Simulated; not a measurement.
Reactions of CH$_{5}$FOSeSi (`CO[SiH](F)[SeH]`).

Calculated with an electronic-structure code (gas phase, PBE0-D4/def2-TZVP geometries, no zero-point term in ΔE). CCSD(T)/CBS is the MP2 limit (def2-TZVPP, def2-QZVPP) plus CCSD(T) − MP2 in def2-TZVPP, frozen cores. This one scheme is used for every species. DFT in def2-TZVPP. Triplets are unrestricted, without spin–orbit coupling. def2 core potentials past Kr. For Ge, In, Se outer-core shells are correlated without core-valence functions, which leaves a few kJ/mol of doubt a bond. Scalar relativity is left out up to krypton. One conformer a species, not always the lowest.

| reaction | CCSD(T)/CBS(def2) (kJ/mol) |
| --- | --- |
| `CO[SiH](F)[SeH]` + H₂ → `CO[SiH2][SeH]` + H–F | ? |
| `CO[SiH](F)[SeH]` + `[OH][GeH3]` → `CO[SiH](F)[O][GeH3]` + H₂Se | -77 |
| `CO[SiH](F)[SeH]` → `C[Se][SiH](O)F` | ? |
| `CO[SiH](F)[SeH]` + `NCS` → `CSCN` + `O[SiH](F)[SeH]` | -69 |
| `CO[SiH](F)[SeH]` + ethanol → `CO[SiH2]F` + `CC(O)[SeH]` | ? |
| `CO[SiH](F)[SeH]` + silanol → `F[SiH]([SeH])O[SiH3]` + CH₃OH | -19 |
| `CO[SiH](F)[SeH]` + H–F → `F[SiH](F)[SeH]` + CH₃OH | -32 |
| `CO[SiH](F)[SeH]` + CH₄ → `CO[SiH](C)[SeH]` + H–F | 141 |
| `CO[SiH](F)[SeH]` + `[OH][In]([F])[SH]` → `F[SiH](F)[SeH]` + `C[O][In]([OH])[SH]` | 1 |
| `CO[SiH](F)[SeH]` → `[CH2]` (triplet) + `O[SiH](F)[SeH]` | 376 |

Q: Fill in the missing values. (Best estimate.)

A: the program gave: `CO[SiH](F)[SeH]` + H₂ → `CO[SiH2][SeH]` + H–F: +133.3 kJ/mol; `CO[SiH](F)[SeH]` → `C[Se][SiH](O)F`: -53.3 kJ/mol; `CO[SiH](F)[SeH]` + ethanol → `CO[SiH2]F` + `CC(O)[SeH]`: +107.4 kJ/mol.

Largest T1 diagnostic: 0.016, for `[OH][In]([F])[SH]`.

Wall times of runs on species here (2 to 13 atoms): PBE0-D4/def2-TZVPP single point (23 runs), 0.05 to 4.9 s each on 2 to 4 threads, plus one NVIDIA H100 GPU for 2 of the runs; PBE0-D4/def2-TZVP vibrational analysis (18 runs), 0.15 s to 3.2 min each on 2 to 4 threads, plus one NVIDIA H100 GPU for one of the runs. They ran on various AMD EPYC, Arm Neoverse and Intel Xeon processors (where recorded). Some hosts and some GPUs were shared with other jobs. The program was a development build.
